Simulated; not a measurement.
Family: Si29H36, surface. All species are isolated molecules in the gas phase. Each species was relaxed from one start; no search for lower structures was made at this level.

Computed with CAM-B3LYP-D3(BJ)/def2-SVP // PBE-D3(BJ)/def2-SVP. All candidates: neutral, multiplicity 1.

- HOMO–LUMO gap = 7.48 eV
- HOMO = -8.25 eV
- LUMO = -0.77 eV

Q: Name which member has these values.
A. Si29H34O (one Si=O double bond)
B. Si29H34S (one Si=S double bond)
C. Si29H35-Cl
D. Si29H35-NH2

A: C, Si29H35-Cl. The others give Si29H34O (one Si=O double bond): 6.52 eV, -7.69 eV, -1.17 eV; Si29H35-NH2: 7.27 eV, -7.89 eV, -0.62 eV; Si29H34S (one Si=S double bond): 5.70 eV, -7.17 eV, -1.47 eV
